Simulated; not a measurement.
One start relaxed at several levels (unnamed code in def2-TZVP; PBE unrestricted, r2SCAN unrestricted, B3LYP (VWN5) unrestricted, PBE0 unrestricted): GeBr2, multiplicity 1.

```xyz
3

Ge    -0.0038     0.0027     1.0000
Br     1.0213    -1.5276    -0.4796
Br    -1.0175     1.5249    -0.5204
```
Charge 0, spin multiplicity 1.

Bonds are judged by distance (1.2 times the sum of covalent radii, 1.32 for bridging hydrogen, 1.5 where pieces are held stiffly; atoms across a flat four-ring of two O, N, S or halogen bridges, and doubly bridged s-block atoms, are not joined).

```
level         first stationary point  lowering from it (kcal/mol)         final structure  point group  Br–Ge bonds (Å)  lowest mode (cm⁻¹)  rough cost (core-s, shared machine)
------------  ----------------------  ---------------------------  ----------------------  -----------  ---------------  ------------------  -----------------------------------
PBE                          minimum                          0.0  same bonds, bent, 102°          C2v            2.368                  94                                   30
r2SCAN                       minimum                          0.0  same bonds, bent, 101°          C2v   2.344 to 2.345                 103                                   80
B3LYP (VWN5)                 minimum                          0.0  same bonds, bent, 102°          C2v   2.370 to 2.371                  97                                   80
PBE0                         minimum                          0.0  same bonds, bent, 101°          C2v                …                   …                                  100
```

**Question.** Estimate the withheld PBE0 entries.

**Answer.** 
- PBE0, Br–Ge bonds (Å): 2.342
- PBE0, lowest mode (cm⁻¹): 102

No other multiplicity that converged ends lower. At the end point <S²> = 0.00.
